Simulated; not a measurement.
All-electron atom: the thorium ion Th14+ in [Xe] 4f14 5d8. All-electron calculation, Dirac Kohn-Sham, LB94 model potential, spin-unpolarised, spherical densities, finite nucleus; open shells fill j = l - 1/2 first; Fermi nuclear charge, rms radius 5.7848 fm. Program: a radial shooting solver on a logarithmic mesh with Libxc functionals.

Unscreened Slater integrals over Kohn-Sham orbitals (cm^-1). Large and small components are both included. Empty in this configuration: 6s1/2.

\begin{tabular}{lr}
integral & value \\ \hline
F0(5d5/2,5d5/2) & 221990 \\
F2(5d5/2,5d5/2) & 118710 \\
F4(5d5/2,5d5/2) & 81409 \\
F0(5d5/2,5d3/2) & 224780 \\
F2(5d5/2,5d3/2) & 119960 \\
G2(5d5/2,5d3/2) & 119630 \\
G4(5d5/2,5d3/2) & 82036 \\
F0(5d5/2,5p3/2) & 234490 \\
F2(5d5/2,5p3/2) & 124140 \\
G1(5d5/2,5p3/2) & 156100 \\
G3(5d5/2,5p3/2) & 98941 \\
F0(5d5/2,5p1/2) & 243330 \\
G3(5d5/2,5p1/2) & 91619 \\
F0(5d5/2,6s1/2) & 172590 \\
G2(5d5/2,6s1/2) & 33007 \\
F0(5d3/2,5d3/2) & 227720 \\
F2(5d3/2,5d3/2) & 121500 \\
F0(5d3/2,5p3/2) & 237970 \\
F2(5d3/2,5p3/2) & 126610 \\
G1(5d3/2,5p3/2) & 160480 \\
G3(5d3/2,5p3/2) & 101770 \\
F0(5d3/2,5p1/2) & 247420 \\
G1(5d3/2,5p1/2) & 152730 \\
F0(5d3/2,6s1/2) & 173660 \\
G2(5d3/2,6s1/2) & 30424 \\
F0(5p3/2,5p3/2) & 250160 \\
F2(5p3/2,5p3/2) & 135180 \\
F0(5p3/2,5p1/2) & 261680 \\
G2(5p3/2,5p1/2) & 134180 \\
F0(5p3/2,6s1/2) & 177360 \\
G1(5p3/2,6s1/2) & 20146 \\
F0(5p1/2,5p1/2) & 275930 \\
F0(5p1/2,6s1/2) & 180860 \\
G1(5p1/2,6s1/2) & 16654 \\
F0(6s1/2,6s1/2) & 151060 \\
\end{tabular}

Timing: the run behind this took 0.17 s of wall time on one thread (processor not recorded).
